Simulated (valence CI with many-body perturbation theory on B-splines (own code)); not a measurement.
# E1 transitions of Db LXXV

Level of theory: relativistic CI+MBPT: three valence electrons over a frozen Dirac-Fock core [Ar] 3d10, radial functions for each j: 11 s, 11 p, 9 d, 7 f, 5 g, 2 h, 1 i, with the one-electron correlation potential Σ1, the two-electron term Σ2, the three-electron term Σ3, Breit, model QED; selected CI, second order for the rest (own B-spline code, finite nucleus).

No measured spectrum was set against this ion. As an estimate, large intervals hold to a few tenths of a per cent, small ones and those within an open d or f shell to about a per cent.

Lines 101 to 150 of 281 in falling wavelength, among levels below 2125.1 eV, chosen from the strongest by gf and those to the six lowest levels. Wavelengths and rates use the calculated energies. Electric multipoles are in the length gauge, E1 and E2 with the static RPA response of the core. Weak lines are less certain than strong ones. Lines between different terms over intervals too small for the method are left out, as are lines whose strength nearly cancels. The highest levels of a list are the least certain.

Levels are named by their leading jj configuration (3d3/2^4 stands for four electrons in 3d with j = 3/2), which in mixed levels can hold well under half, so a name can repeat and another be missing. Letters in brackets count levels of one name in rising energy.

```
λ vac (Å)                          Upper                       Lower   A (s⁻¹)  S (a.u.)
    30.89         (4s 4p1/2 4d5/2) J=7/2      (4s 4p1/2 4p3/2) J=5/2  1.33e+12  1.55e-01
    30.87         (4s 4p1/2 4f5/2) J=3/2  (4s 4p1/2 4d3/2) J=3/2 [b]  1.62e+11  9.41e-03
    30.79             (4s^2 4d5/2) J=5/2          (4s^2 4p3/2) J=3/2  1.65e+12  1.43e-01
    30.72             (4s^2 4f5/2) J=5/2          (4s^2 4d3/2) J=3/2  9.37e+11  8.05e-02
    30.70     (4s 4p3/2 4d5/2) J=3/2 [b]          (4s 4p3/2^2) J=3/2  1.68e+11  9.58e-03
    30.66     (4s 4p1/2 4d5/2) J=5/2 [a]  (4s 4p1/2 4p3/2) J=3/2 [a]  1.52e+12  1.30e-01
    30.62  (4p1/2 4p3/2 4d5/2) J=5/2 [b]       (4p1/2 4p3/2^2) J=5/2  2.95e+11  2.50e-02
    30.60     (4s 4p3/2 4d5/2) J=3/2 [b]          (4s 4p3/2^2) J=1/2  1.36e+12  7.70e-02
    30.57  (4p1/2 4p3/2 4d5/2) J=7/2 [b]       (4p1/2 4p3/2^2) J=5/2  2.22e+12  2.51e-01
    30.53  (4p1/2 4p3/2 4d5/2) J=5/2 [b]       (4p1/2 4p3/2^2) J=3/2  2.51e+12  2.11e-01
    30.52         (4s 4p1/2 4f5/2) J=3/2      (4s 4p1/2 4d3/2) J=1/2  6.01e+11  3.37e-02
    30.46     (4s 4p3/2 4d5/2) J=7/2 [a]          (4s 4p3/2^2) J=5/2  1.49e+12  1.66e-01
    30.33     (4s 4p3/2 4d5/2) J=5/2 [b]          (4s 4p3/2^2) J=3/2  1.83e+12  1.51e-01
    30.28     (4s 4p3/2 4d5/2) J=3/2 [a]          (4s 4p3/2^2) J=5/2  2.61e+11  1.43e-02
    30.18     (4s 4p1/2 4d5/2) J=5/2 [b]      (4s 4p1/2 4p3/2) J=5/2  2.91e+11  2.37e-02
    30.00         (4s 4p1/2 4d5/2) J=3/2      (4s 4p1/2 4p3/2) J=5/2  3.77e+10  2.01e-03
    29.81         (4s 4p1/2 4f5/2) J=7/2      (4s 4p1/2 4d3/2) J=5/2  1.03e+12  1.08e-01
    29.79          (4p1/2^2 4f5/2) J=5/2       (4p1/2^2 4d3/2) J=3/2  1.12e+12  8.77e-02
    29.66     (4s 4p1/2 4f5/2) J=5/2 [a]  (4s 4p1/2 4d3/2) J=3/2 [a]  1.10e+12  8.52e-02
    29.53     (4s 4p3/2 4d5/2) J=7/2 [b]          (4s 4p3/2^2) J=5/2  1.25e+12  1.27e-01
    29.24     (4s 4p1/2 4f5/2) J=5/2 [b]      (4s 4p1/2 4d3/2) J=5/2  2.25e+11  1.66e-02
    29.13     (4s 4p1/2 4d5/2) J=5/2 [b]  (4s 4p1/2 4p3/2) J=3/2 [a]  1.20e+10  8.77e-04
    28.96         (4s 4p1/2 4d5/2) J=3/2  (4s 4p1/2 4p3/2) J=3/2 [a]  1.38e+11  6.61e-03
    26.33             (4s^2 4p3/2) J=3/2          (4s 4p1/2^2) J=1/2  2.15e+09  7.73e-05
    25.55             (4s^2 4f5/2) J=5/2  (4s 4p1/2 4p3/2) J=3/2 [b]  7.73e+10  3.82e-03
    24.62             (4s^2 4f5/2) J=5/2      (4s 4p1/2 4p3/2) J=5/2  1.38e+07  6.10e-07
    23.92             (4s^2 4f5/2) J=5/2  (4s 4p1/2 4p3/2) J=3/2 [a]  2.84e+09  1.15e-04
    22.78             (4s^2 4f7/2) J=7/2      (4s 4p1/2 4p3/2) J=5/2  2.37e+08  1.11e-05
    19.15          (4p1/2^2 4d3/2) J=3/2          (4s^2 4p3/2) J=3/2  2.33e+08  3.23e-06
    15.81          (4p1/2^2 4d5/2) J=5/2          (4s^2 4p3/2) J=3/2  7.28e+08  8.53e-06
    15.01     (4s 4p1/2 4p3/2) J=3/2 [a]          (4s^2 4p1/2) J=1/2  1.70e+11  1.13e-03
    14.98  (4p1/2 4p3/2 4d5/2) J=7/2 [a]  (4s 4p1/2 4d5/2) J=5/2 [b]  7.40e+11  9.81e-03
    14.95     (4s 4p3/2 4d5/2) J=5/2 [a]          (4s^2 4d5/2) J=5/2  2.65e+12  2.62e-02
    14.89             (4s 4p3/2^2) J=5/2          (4s^2 4p3/2) J=3/2  4.10e+12  4.00e-02
    14.83  (4p1/2 4p3/2 4d5/2) J=3/2 [a]      (4s 4p1/2 4d5/2) J=3/2  6.29e+12  4.05e-02
    14.81     (4s 4p3/2 4d5/2) J=7/2 [a]          (4s^2 4d5/2) J=5/2  1.40e+12  1.79e-02
    14.81  (4p1/2 4p3/2 4d5/2) J=7/2 [a]      (4s 4p1/2 4d5/2) J=7/2  7.15e+11  9.17e-03
    14.79          (4p1/2 4p3/2^2) J=3/2      (4s 4p1/2 4p3/2) J=1/2  8.62e+12  5.51e-02
    14.77     (4s 4p3/2 4d5/2) J=3/2 [a]          (4s^2 4d5/2) J=5/2  1.67e+12  1.06e-02
    14.75  (4p1/2 4p3/2 4d5/2) J=5/2 [a]  (4s 4p1/2 4d5/2) J=5/2 [b]  6.22e+12  5.92e-02
    14.74          (4p1/2 4p3/2^2) J=3/2  (4s 4p1/2 4p3/2) J=3/2 [b]  1.39e+12  8.81e-03
    14.72      (4p1/2 4p3/2 4d5/2) J=9/2      (4s 4p1/2 4d5/2) J=7/2  7.30e+12  1.15e-01
    14.72          (4p1/2 4p3/2^2) J=5/2  (4s 4p1/2 4p3/2) J=3/2 [b]  7.95e+12  7.50e-02
    14.68  (4p1/2 4p3/2 4d3/2) J=5/2 [a]      (4s 4p1/2 4d3/2) J=5/2  3.79e+12  3.55e-02
    14.61  (4p1/2 4p3/2 4d3/2) J=3/2 [a]      (4s 4p1/2 4d3/2) J=5/2  2.53e+12  1.56e-02
    14.60     (4s 4p1/2 4f5/2) J=5/2 [a]          (4s^2 4p3/2) J=3/2  4.66e+10  4.30e-04
    14.60  (4p1/2 4p3/2 4d5/2) J=7/2 [a]  (4s 4p1/2 4d5/2) J=5/2 [a]  1.00e+13  1.23e-01
    14.59     (4s 4p3/2 4d5/2) J=7/2 [b]          (4s^2 4d5/2) J=5/2  1.47e+13  1.80e-01
    14.59  (4p1/2 4p3/2 4d5/2) J=5/2 [a]      (4s 4p1/2 4d5/2) J=7/2  2.14e+12  1.97e-02
    14.57  (4p1/2 4p3/2 4d3/2) J=3/2 [b]  (4s 4p1/2 4d3/2) J=3/2 [b]  2.74e+12  1.67e-02
```

The run behind this needed 94 s on one thread of Arm Neoverse V2. The host was shared with other jobs.
